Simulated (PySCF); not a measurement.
Numbering as in the mapped SMILES `[CH2:1]=[C:2]=[CH:3][C:4](=[O:5])[O:6][CH3:7]`; H(Xn) means a hydrogen on atom n.

Geometry: GFN2-xTB; GIAO absolute shieldings from PySCF 2.14, gas phase, non-relativistic, averaged over equivalent atoms.

At PBE0/pcSseg-1 (149 basis functions, 12 s wall time on 1 thread of an Arm Neoverse V2, shared host):
| atoms | σ (ppm) |
| --- | --- |
| C2 | -43.4 |
| C4 | 14.4 |
| C3 | 95.0 |
| C1 | 104.0 |
| C7 | 133.4 |
| O5 | -90.9 |
| O6 | 140.8 |
| H(C3) | 25.98 |
| H(C1) | 26.32 |
| H(C7) | 27.79 |

Predict the values at PBE0/def2-SVPD on the same geometry.

## Answers


```json
{"atoms": "C2", "σ at PBE0/def2-SVPD": "-19.1", "change": "+24.3"}
{"atoms": "C4", "σ at PBE0/def2-SVPD": "31.5", "change": "+17.1"}
{"atoms": "C3", "σ at PBE0/def2-SVPD": "109.4", "change": "+14.4"}
{"atoms": "C1", "σ at PBE0/def2-SVPD": "119.1", "change": "+15.1"}
{"atoms": "C7", "σ at PBE0/def2-SVPD": "143.7", "change": "+10.3"}
{"atoms": "O5", "σ at PBE0/def2-SVPD": "-42.9", "change": "+48.0"}
{"atoms": "O6", "σ at PBE0/def2-SVPD": "165.0", "change": "+24.2"}
{"atoms": "H(C3)", "σ at PBE0/def2-SVPD": "26.04", "change": "+0.06"}
{"atoms": "H(C1)", "σ at PBE0/def2-SVPD": "26.59", "change": "+0.27"}
{"atoms": "H(C7)", "σ at PBE0/def2-SVPD": "27.96", "change": "+0.17"}
```

The largest change is at O5 (ester carbonyl oxygen). Cost: 194 basis functions, 17 s wall time on 1 thread of an Arm Neoverse V2, shared host. The order of the carbon signals is the same at both levels.
